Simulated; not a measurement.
Program: an electronic-structure code. Geometries: PBE0-D4/def2-TZVP. ΔE: electronic, gas phase. CCSD(T)/CBS is the MP2 limit (def2-TZVPP, def2-QZVPP) plus CCSD(T) − MP2 in def2-TZVPP, frozen cores. DFT in def2-TZVPP. B3LYP here is the variant with VWN-RPA as its local correlation; programs differ in this. def2 core potentials past Kr. For I outer-core shells are correlated without core-valence functions, which leaves a few kJ/mol of doubt a bond. One conformer a species, not always the lowest.

Consider the formal exchange of groups at the Si–C bond: `C=C[SiH2]I` + `CC(C)CN` → `N[SiH2]I` + `C=CCC(C)C`.

```json
{"level": "PBE0-D4", "ΔE (kJ/mol)": "-92.9", "difference from CCSD(T)/CBS": "3.0"}
{"level": "ωB97X-V", "ΔE (kJ/mol)": "-93.7", "difference from CCSD(T)/CBS": "2.2"}
{"level": "ωB97M-V", "ΔE (kJ/mol)": "-95.9", "difference from CCSD(T)/CBS": "0.0"}
{"level": "PBE", "ΔE (kJ/mol)": "-88.7", "difference from CCSD(T)/CBS": "7.2"}
{"level": "B3LYP", "ΔE (kJ/mol)": "-93.3", "difference from CCSD(T)/CBS": "2.6"}
{"level": "HF/def2-TZVPP", "ΔE (kJ/mol)": "-96.1", "difference from CCSD(T)/CBS": "-0.2"}
{"level": "SCS-MP2/def2-TZVPP", "ΔE (kJ/mol)": "-97.6", "difference from CCSD(T)/CBS": "-1.7"}
{"level": "HF/def2-QZVPP", "ΔE (kJ/mol)": "-96.7", "difference from CCSD(T)/CBS": "-0.8"}
{"level": "HF/CBS(def2)", "ΔE (kJ/mol)": "-96.8", "difference from CCSD(T)/CBS": "-0.9"}
{"level": "CCSD/CBS(def2)", "ΔE (kJ/mol)": "-96.6", "difference from CCSD(T)/CBS": "-0.7"}
{"level": "CCSD(T)/CBS", "ΔE (kJ/mol)": "-95.9", "difference from CCSD(T)/CBS": "0"}
```

Largest T1 diagnostic among the species: 0.010.

CCSD(T)/CBS has its own doubt, a few kJ/mol and more with outer-core shells, so smaller differences from it don't rank the levels.

Wall times of runs on species here (7 to 18 atoms): PBE0-D4/def2-TZVPP single point (4 runs), 2.6 to 3.7 s each on 2 to 4 threads, plus one NVIDIA H100 GPU for one of the runs; PBE0-D4/def2-TZVP vibrational analysis (3 runs), 89 s to 4.1 min each on 2 to 4 threads. They ran on AMD EPYC 7R13 or Arm Neoverse V1 (where recorded). Some hosts and some GPUs were shared, so the times are rough. The program was a development build.
